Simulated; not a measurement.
Minus the highest occupied eigenvalue as an estimate of the ionisation energy, Sm20+ to Sm39+. The LB94 potential has the -1/r tail that LDA and GGA lack but no energy functional. Method: scalar-relativistic Kohn-Sham, LB94 model potential, spin-polarised, spherical densities, finite nucleus; open shells are filled with parallel spins first (spin-orbit coupling, left out, can overturn this in heavy ions); Fermi nuclear charge, rms radius 5.0819 fm; computed with a radial shooting solver on a logarithmic mesh with Libxc functionals.

species      configuration     HOMO  -e(HOMO) (eV)  <r> (bohr)  IE, NIST (eV)       kind
Sm20+             [Kr] 4d6  4d down         619.39       0.593            617     theory
Sm21+             [Kr] 4d5    4d up         662.22       0.587            658     theory
Sm22+             [Kr] 4d4    4d up         700.70       0.580            702     theory
Sm23+             [Kr] 4d3    4d up         739.83       0.573            742     theory
Sm24+             [Kr] 4d2    4d up         779.60       0.567            782     theory
Sm25+             [Kr] 4d1    4d up         820.01       0.560            822     theory
Sm26+                 [Kr]       4p         988.37       0.546            976     theory
Sm27+    [Ar] 3d10 4s2 4p5  4p down         1030.4       0.541           1016     theory
Sm28+    [Ar] 3d10 4s2 4p4  4p down         1073.1       0.536           1060     theory
Sm29+    [Ar] 3d10 4s2 4p3    4p up         1119.9       0.533           1103     theory
Sm30+    [Ar] 3d10 4s2 4p2    4p up         1163.4       0.528           1180     theory
Sm31+    [Ar] 3d10 4s2 4p1    4p up         1207.5       0.524           1226     theory
Sm32+        [Ar] 3d10 4s2       4s         1349.1       0.508           1332     theory
Sm33+        [Ar] 3d10 4s1    4s up         1396.2       0.504         1381.6  semi-emp.
Sm34+            [Ar] 3d10       3d         2369.2       0.224           2371     theory
Sm35+             [Ar] 3d9  3d down         2468.0       0.222           2466     theory
Sm36+             [Ar] 3d8  3d down         2568.1       0.219           2569     theory
Sm37+             [Ar] 3d7  3d down         2669.4       0.217           2676     theory
Sm38+             [Ar] 3d6  3d down         2771.8       0.215           2782     theory
Sm39+             [Ar] 3d5    3d up         2897.6       0.213           2887     theory

Reference values: NIST Atomic Spectra Database (exp. = measured, semi-emp. = semi-empirical, theory = theoretical value adopted there). Open shells are spherical and high-spin; term and fine-structure splittings are not resolved. Spin-orbit splitting is averaged out at the scalar-relativistic level.

Timing: 20 timed runs behind this took 0.23 to 0.32 s of wall time each (median 0.26 s), on one thread (processor not recorded).
